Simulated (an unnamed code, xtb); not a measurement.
Isomers of CHFINaSi in order of energy

5 gas-phase structures of CHFINaSi, found in a search over its isomers (lower ones may exist). Each was relaxed with GFN2-xTB:

A. `F/C=[Si](\[Na])I`, a singlet
B. `F/C=[Si](/[Na])I`, a singlet
C. `F/[Si]([Na])=C\I`, a singlet
D. a singlet given by its coordinates
E. a singlet given by its coordinates

D (Å):

```yaml
atoms:
  - { symbol: C, position_ang: [-0.8545, -0.0561, -0.8461] }
  - { symbol: F, position_ang: [1.3698, -0.9200, 0.3464] }
  - { symbol: I, position_ang: [-1.9491, -0.2100, 1.0811] }
  - { symbol: Na, position_ang: [0.8373, 0.9700, 0.5917] }
  - { symbol: Si, position_ang: [0.5861, -1.0645, -1.2015] }
  - { symbol: H, position_ang: [-1.6182, 0.0213, -1.6154] }
```

Close contacts (Å): C1–I3 2.22, C1–Na4 2.45, C1–Si5 1.79, F2–Na4 1.98, F2–Si5 1.74, I3–Na4 3.07, Na4–Si5 2.72, C1–H6 1.09.

E (Å):

```yaml
atoms:
  - { symbol: C, position_ang: [-0.1191, -1.6439, -0.6869] }
  - { symbol: F, position_ang: [-2.1208, 0.1816, -1.0458] }
  - { symbol: I, position_ang: [1.8064, -2.2949, 0.0255] }
  - { symbol: Na, position_ang: [1.5456, 0.7121, 1.0322] }
  - { symbol: Si, position_ang: [-0.6333, 0.0183, -0.3637] }
  - { symbol: H, position_ang: [-0.6057, -2.4233, -1.2514] }
```

Close contacts (Å): C1–I3 2.15, C1–Si5 1.77, F2–Si5 1.64, I3–Na4 3.18, Na4–Si5 2.68, C1–H6 1.08.

Problem. Make a reasoned guess at their ranking by r2SCAN-D4/def2-SVP//GFN2-xTB single-point energy.

Solution. Calculated order at r2SCAN-D4/def2-SVP//GFN2-xTB: D (0.0), E (34.3), C (66.4), A (100.0), B (116.5) kJ/mol.

Energies above the lowest of each column, in kJ/mol; the last columns are at r2SCAN-D4/def2-SVP geometries and were run for some of them only (a dash: not run or not comparable):

| structure | GFN2-xTB | HF/STO-3G | r2SCAN-D4/def2-SVP//GFN2-xTB | r2SCAN-D4/def2-SVP |
| --- | --- | --- | --- | --- |
| D | 5.0 | 0.0 | 0.0 | 0.0 |
| E | 0.0 | 137.8 | 34.3 | 52.4 |
| C | 35.1 | 215.6 | 66.4 | – |
| A | 48.5 | 105.0 | 100.0 | – |
| B | 91.9 | 103.4 | 116.5 | – |

r2SCAN-D4/def2-SVP puts D lowest of those it was run on; GFN2-xTB picks E. Some further structures that were screened fall inside this span and aren't listed. Frequencies (r2SCAN-D4/def2-SVP) were run for D alone. Atoms past krypton carry core potentials in the def2 sets, without spin–orbit terms.

Over these structures GFN2-xTB departs from r2SCAN-D4/def2-SVP//GFN2-xTB by 14.0 kJ/mol on average once a common shift is removed. The r2SCAN-D4/def2-SVP//GFN2-xTB energy: about 4.2 s on a shared host (unnamed code, xtb 6.7.1).

Hardware used for the timed runs behind this: one thread of Arm Neoverse V1. The machines were shared with other jobs. The unnamed code was a development build.
